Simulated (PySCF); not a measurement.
Species: (Me2Al-mu-NHMe)2, C₆H₂₀Al₂N₂.
Structure used (PBE0-D3(BJ)/def2-SVP), in Å, numbered top down from 1:
```
atom  x, y, z in Å
Al1   -0.1068    0.6355    1.2831
C2    -1.6017    1.9087    1.1551
C3     0.9612    0.3799    2.9182
N4     1.1033    0.8416   -0.2654
C5     1.0144    2.0559   -1.0801
Al6    0.4856   -0.8727   -1.0326
C7    -0.6349   -0.5416   -2.6157
C8     1.9591   -2.1790   -1.0000
N9    -0.6447   -1.1256    0.5674
C10   -2.0710   -1.4138    0.3943
H11   -2.0845    1.9063    0.1626
H12   -2.3908    1.6872    1.8942
H13   -1.2741    2.9447    1.3484
H14    1.7509   -0.3823    2.7923
H15    0.3422    0.0575    3.7734
H16    1.4658    1.3100    3.2326
H17    2.0675    0.7311    0.0548
H18    1.2883    2.9594   -0.5106
H19   -0.0174    2.1926   -1.4325
H20    1.6611    2.0062   -1.9720
H21   -1.4123    0.2216   -2.4397
H22   -0.0356   -0.1934   -3.4745
H23   -1.1558   -1.4560   -2.9480
H24    2.7355   -1.9503   -1.7504
H25    1.6045   -3.2009   -1.2200
H26    2.4654   -2.2218   -0.0193
H27   -0.2320   -1.8559    1.1507
H28   -2.2411   -2.3757   -0.1172
H29   -2.5371   -0.6305   -0.2193
H30   -2.6086   -1.4398    1.3567
```

Theory: TDDFT B3LYP/def2-SVPD, vertical, gas phase, core orbitals frozen in the response (PySCF).

Ground-to-excited transition dipoles (e·a0, same axes as the geometry; the sign carries no meaning), for the states with f of 0.002 or more among the lowest 10:

| state | E (eV) | μx | μy | μz |
| --- | --- | --- | --- | --- |
| S1 | 5.828 | -0.064 | 0.167 | 0.247 |
| S2 | 6.019 | 0.570 | -0.354 | 0.370 |
| S3 | 6.084 | 0.053 | -0.148 | -0.250 |
| S5 | 6.591 | -0.242 | 0.151 | -0.159 |
| S8 | 6.692 | -0.083 | 0.214 | 0.325 |
| S9 | 6.751 | 0.037 | -0.112 | -0.178 |
| S10 | 6.790 | -0.305 | 0.189 | -0.194 |

Problem. Work out the oscillator strengths.

Solution. f = (2/3) ΔE |μ|² with ΔE in hartree (27.2114 eV).

```json
{"state": "S1", "|μ|² (au)": "0.093", "|μ| (D)": "0.78", "f": "0.013"}
{"state": "S2", "|μ|² (au)": "0.587", "|μ| (D)": "1.95", "f": "0.087"}
{"state": "S3", "|μ|² (au)": "0.087", "|μ| (D)": "0.75", "f": "0.013"}
{"state": "S5", "|μ|² (au)": "0.106", "|μ| (D)": "0.83", "f": "0.017"}
{"state": "S8", "|μ|² (au)": "0.158", "|μ| (D)": "1.01", "f": "0.026"}
{"state": "S9", "|μ|² (au)": "0.046", "|μ| (D)": "0.54", "f": "0.008"}
{"state": "S10", "|μ|² (au)": "0.167", "|μ| (D)": "1.04", "f": "0.028"}
```

Problem. What angle do the transition dipoles of S3 and S5 make?

Solution. |cos θ| = |μa·μb| / (|μa| |μb|) = 0.05, so θ ≈ 87° (taken between 0 and 90°, since the signs are arbitrary).

Problem. How is the summed strength of these states shared among x, y and z?

Solution. (2/3) Σ ΔE μα² gives 0.075 for x, 0.045 for y and 0.071 for z, 0.191 in all.

Problem. What peak molar absorption coefficient would the strongest computed level give as a lone Gaussian band 0.3 eV wide at half height?

Solution. ε(max) = 2.175×10⁸ f / FWHM, with the width in cm⁻¹. S2: 2.175×10⁸ × 0.0866 / 2420 ≈ 7800 L mol⁻¹ cm⁻¹.

One conformer stands for the species.

The TDDFT B3LYP/def2-SVPD run behind this (30 atoms in its input) needed 2.3 min (wall time) on 2 threads of AMD EPYC 7R43, with a peak memory of 2.2 GiB. The host was shared, so the time is rough.
